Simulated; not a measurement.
Question: Spin polarisation of the 4f13 shell in Tm2+. Start: [Xe] 4f(up 6.5, down 6.5); electrons of 4f are moved from spin down to spin up, other shells keep equal spins. Calculated with a radial shooting solver on a logarithmic mesh with Libxc functionals: scalar-relativistic Kohn-Sham, SCAN, spin-polarised, spherical densities, finite nucleus; meta-GGA in the generalised Kohn-Sham scheme; Fermi nuclear charge, rms radius of each element as measured or else 0.836 A^(1/3) + 0.57 fm. Estimate the energy gained and the exchange splitting at a moment of 1 Bohr magnetons.

Answer: At moment 1 the spin-polarisation energy is -0.250 eV and the 4f exchange splitting 0.996 eV, that is 0.996 eV per Bohr magneton; E = -I m^2/4 would give I = 0.999 eV.

Run times: two timed runs behind this took 0.19 s of wall time each, on one thread (processor not recorded).
